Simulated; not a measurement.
Reactions of `C[B]([GeH3])[SeH]`.

Isolated molecules relaxed with PBE0-D4/def2-TZVP; ΔE leaves out vibrations. CCSD(T)/CBS is the MP2 limit (def2-TZVPP, def2-QZVPP) plus CCSD(T) − MP2 in def2-TZVPP, frozen cores. This one scheme is used for every species. DFT in def2-TZVPP. For Ga, Ge, Se outer-core shells are correlated without core-valence functions, which leaves a few kJ/mol of doubt a bond. Scalar relativity is left out up to krypton. One conformer a species, not always the lowest.

| reaction | ωB97M-V (kJ/mol) | PBE-D4 (kJ/mol) | CCSD/CBS(def2) (kJ/mol) | CCSD(T)/CBS(def2) (kJ/mol) |
| --- | --- | --- | --- | --- |
| `C[B]([GeH3])[SeH]` + CH₃OH → `COB(C)[SeH]` + GeH₄ | -139 | -124 | -130 | -129 |
| `C[B]([GeH3])[SeH]` + `COC` → `COC[SeH]` + `C[BH][GeH3]` | 129 | 132 | 134 | 135 |
| `C[B]([GeH3])[SeH]` + `[AlH3]` → `C[B]([AlH2])[GeH3]` + H₂Se | 120 | 114 | 120 | 123 |
| `C[B]([GeH3])[SeH]` + CH₄ → `C[B](C)[GeH3]` + H₂Se | 89 | 97 | 93 | 98 |
| `C[B]([GeH3])[SeH]` + `[F][Ga]([F])[SH]` → `C[B](F)[GeH3]` + `[F][Ga]([SH])[SeH]` | -82 | -75 | -78 | -74 |
| `C[B]([GeH3])[SeH]` + `[F][AlH2]` → `C[B]([GeH3])[AlH][F]` + H₂Se | 121 | 117 | 121 | 124 |
| `C[B]([GeH3])[SeH]` + `C[SiH2][SiH2][AlH2]` → `C[B]([AlH2])[GeH3]` + `C[SiH2][SiH2][SeH]` | 67 | 77 | 69 | 73 |

Largest T1 diagnostic: 0.014, for `[F][Ga]([F])[SH]`.

Wall times of runs on species here (3 to 13 atoms): PBE-D4/def2-TZVPP single point (19 runs), 0.3 to 3.9 s each on 2 to 4 threads; CCSD(T)/def2-TZVPP single point (19 runs), 0.55 s to 6.9 min each on 2 to 4 threads, plus one NVIDIA H100 GPU for one of the runs. They ran on various AMD EPYC and Arm Neoverse processors (where recorded). Some hosts and some GPUs were shared, and the program was a development build.
